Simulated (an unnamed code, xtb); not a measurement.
## CH4Cl2Ge: where a starting geometry ends

The starting geometry of this gas-phase singlet has its atoms placed at random.

```xyz
8

C     1.6502    1.2669   -0.6737
Cl   -0.7379   -1.2051   -0.3181
Cl   -1.0615    1.4893   -0.9055
Ge    1.1577   -0.3046    0.1012
H     1.7083   -1.6236   -0.5511
H    -1.2350    1.3831    0.5091
H     0.1172    0.1394   -1.1843
H    -0.0850    1.1166    0.8427
```

Question: One run relaxed it with r2SCAN-D4/def2-SVP. What is a likely outcome?

Answer: It loosens into CH3ClGe + ClH, which stay close as a complex. Contacts that open: Ge4–H7 (1.71 → 2.51 Å). Contacts that close: C1–H7 (1.97 → 1.09 Å), C1–H8 (2.31 → 1.09 Å).

The energy falls by 10.81 eV over 33 steps:

| step | E − E(last) (eV) |
| --- | --- |
| 1 | 10.807 |
| 5 | 4.958 |
| 8 | 2.110 |
| 12 | 1.169 |
| 15 | 0.330 |
| 19 | 0.090 |
| 22 | 0.025 |
| 26 | 0.002 |
| 29 | 0.000 |
| 33 | 0.000 |

Final geometry (Å):

```yaml
atoms:
  - { symbol: C, position_ang: [1.3088, 0.9353, -0.1669] }
  - { symbol: Cl, position_ang: [-1.0766, -1.4973, -0.3030] }
  - { symbol: Cl, position_ang: [-2.3192, 1.9681, -0.7594] }
  - { symbol: Ge, position_ang: [0.9626, -0.7907, -0.0809] }
  - { symbol: H, position_ang: [1.8518, -2.0009, 0.1394] }
  - { symbol: H, position_ang: [-2.0668, 0.7053, -0.6206] }
  - { symbol: H, position_ang: [0.5120, 1.6645, -0.3337] }
  - { symbol: H, position_ang: [2.3413, 1.2776, -0.0546] }
```

From the same start GFN2-xTB reaches the same bonding as this run.

From so rough a start the end depends on the optimiser's path, so another program may land elsewhere. No frequencies were run, so the end isn't proven a minimum. Run with the unnamed code, 39 s on 2 threads of Intel(R) Xeon(R) 6975P-C (Granite Rapids), with other jobs on the host.
